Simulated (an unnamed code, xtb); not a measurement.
# Relative energy of two structures of C2H2Ga−

We compare I, a triplet given by its coordinates, with II, a singlet given by its coordinates. Both are isolated ions in the gas phase, relaxed with B3LYP-D3(BJ)/def2-SVPD.

I (Å):

```yaml
atoms:
  - { symbol: C, position_ang: [-0.3981, 0.1974, -1.0939] }
  - { symbol: C, position_ang: [-0.5590, 0.0107, -2.3898] }
  - { symbol: Ga, position_ang: [-2.3126, -0.5685, -3.4301] }
  - { symbol: H, position_ang: [-1.1128, 0.1007, -0.2666] }
  - { symbol: H, position_ang: [0.2708, 0.1499, -3.1081] }
```

Close contacts (Å): C1–C2 1.32, C2–Ga3 2.12, C1–H4 1.10, C2–H5 1.11.

II (Å):

```xyz
5

C    -0.2732   -1.4081   -2.2490
C    -0.9416   -0.7650   -1.4033
Ga   -0.1240    0.5668   -3.3986
H    -1.5180   -0.2509   -0.6556
H    -1.0172    1.6569   -2.3730
```

Close contacts (Å): C1–C2 1.26, C1–Ga3 2.29, C2–Ga3 2.53, C2–H4 1.07, Ga3–H5 1.74.

Problem. Estimate which is lower in electronic energy at CCSD(T)/def2-TZVPPD, and by roughly how much.

Solution. The CCSD(T)/def2-TZVPPD calculation puts structure II lower, by 90.9 kJ/mol.

How the difference moves with the method:

| level | geometry | E(II) − E(I) (kJ/mol) | departure from the last row (kJ/mol) | job, with rough time for the two |
| --- | --- | --- | --- | --- |
| B3LYP-D3(BJ)/def2-SVPD | B3LYP-D3(BJ)/def2-SVPD | −64.3 | +26.7 | optimisation, 72 s |
| HF/def2-TZVPPD | B3LYP-D3(BJ)/def2-SVPD | −18.5 | +72.5 | part of the CCSD(T) run |
| MP2/def2-TZVPPD | B3LYP-D3(BJ)/def2-SVPD | −136.6 | −45.7 | part of the CCSD(T) run |
| CCSD(T)/def2-TZVPPD | B3LYP-D3(BJ)/def2-SVPD | −90.9 |  | single point, 3.2 min |

None of the levels shown reverses the order. The largest departure from CCSD(T)/def2-TZVPPD is that of HF/def2-TZVPPD, 72.5 kJ/mol. Levels run at GFN2-xTB geometries aren't shown. The triplet state of I needn't be its ground state.

With harmonic frequencies from B3LYP-D3(BJ)/def2-SVPD (ideal gas, rigid rotor, one conformer each, 298.15 K, 1 atm): on the last row, ΔE + ΔZPE = −103.2, ΔH = −101.8, ΔG = −101.4 kJ/mol.

Open shells are spin-unrestricted, with notable spin contamination under HF/def2-TZVPPD, MP2/def2-TZVPPD, CCSD(T)/def2-TZVPPD. The correlated steps freeze 11 core orbitals; the filled d shell of Ga is correlated, in a basis made for valence electrons. ΔG holds the spin degeneracy. Run with the unnamed code; the last row on 2 threads of Arm Neoverse V1 on a shared host.

Timing: 10 timed runs behind this (inputs of 5 atoms), on 2 threads of Arm Neoverse V1. The machines were shared, so the times are rough. The unnamed code was a development build.
